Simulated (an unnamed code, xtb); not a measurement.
One start relaxed at several levels (xtb for GFN2-xTB, else the unnamed code in def2-TZVP with def2 ECPs; the unnamed code runs restricted): WH3F3, start shape: octahedral, trans F/F, F/H, H/H.

```xyz
7

W      0.0019    -0.0263     0.0241
F      0.6518     1.3514     1.4742
F     -0.6480    -1.4039    -1.4260
F     -0.1091     1.5209    -1.3961
H     -1.7581     0.2931     0.5095
H      0.0997    -1.3897     1.2756
H      1.7619    -0.3456    -0.4613
```
Charge 0, spin multiplicity 1.

The start has about C2v symmetry, which a relaxation tends to keep; saddle points are then followed down their imaginary modes, and whether a run stops on one can hang on numerical noise. Bonds are judged by distance (1.2 times the sum of covalent radii, 1.32 for bridging hydrogen, 1.5 where pieces are held stiffly; atoms across a flat four-ring of two O, N, S or halogen bridges, and doubly bridged s-block atoms, are not joined).

| level | first stationary point | lowering from it (kcal/mol) | final structure | point group | F–W bonds (Å) | W–H bonds (Å) | lowest mode (cm⁻¹) | rough cost (core-s, shared machine) |
|---|---|---|---|---|---|---|---|---|
| GFN2-xTB | minimum | 0.0 | same bonds, octahedral, trans F/F, F/H, H/H | C2v | 1.832 to 2.034 | 1.729 to 1.841 | 27 | - |
| PBE | first-order saddle, 67i cm⁻¹ | 0.3 | same bonds, six-coordinate with largest angles of 165° and 163°, trans F/F, F/H | Cs | 1.837 to 1.930 | 1.679 to 1.736 | 81 | 200 |
| PBE0 | first-order saddle, 100i cm⁻¹ | 0.6 | [?] | Cs | [?] | [?] | 94 | 300 |

Q: Estimate the withheld PBE0 entries.

A: 
- PBE0, final structure: same bonds, six-coordinate with largest angles of 165° and 162°, trans F/F, F/H
- PBE0, F–W bonds (Å): 1.820 to 1.910
- PBE0, W–H bonds (Å): 1.666 to 1.722

Spin–orbit coupling is left out, which matters for heavy atoms.
GFN2-xTB: Another start of this set ends 26.3 kcal/mol lower at this level (distorted octahedral, trans F/H, F/H, F/H; that end against this one: F–W 1.85 against 1.83/2.03 Å; H–W 1.86 against 1.73/1.84 Å; sorted bond angles differing by up to 91°; C3v).
